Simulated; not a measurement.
Reactions of `[NH2][Sn][OH]`.

Computed with an electronic-structure code on PBE0-D4/def2-TZVP structures; ΔE is electronic, products minus reactants. CBS: MP2 limit from def2 TZ/QZ plus the TZ coupled-cluster correction, frozen cores. This one scheme is used for every species. DFT in def2-TZVPP. def2 core potentials past Kr. For Sn outer-core shells are correlated without core-valence functions, which leaves a few kJ/mol of doubt a bond. Each species was taken in one conformer, which may not be the lowest.

```csv
reaction,CCSD(T)/CBS(def2) (kcal/mol)
`[NH2][Sn][OH]` + dimethylamine → `C[N](C)[Sn][OH]` + NH₃,-2.2
`[NH2][Sn][OH]` + H–F → `[NH2][Sn][F]` + H₂O,-10.9
`[NH2][Sn][OH]` + CH₃OH → `C[O][Sn][NH2]` + H₂O,-1.3
`[NH2][Sn][OH]` + H₂S → `[OH][Sn][SH]` + NH₃,?
```

Fill in the missing values. (Best estimate.)

The program gave: `[NH2][Sn][OH]` + H₂S → `[OH][Sn][SH]` + NH₃: -14.2 kcal/mol.

Largest T1 diagnostic: 0.017, for `[NH2][Sn][F]`.

Wall-clock times of runs on species here: PBE0-D4/def2-TZVP vibrational analysis (11 runs), 0.8 s to 4.2 min each. They ran on 2 to 4 threads of various AMD EPYC and Arm Neoverse processors (where recorded). Some shared hosts; development build.
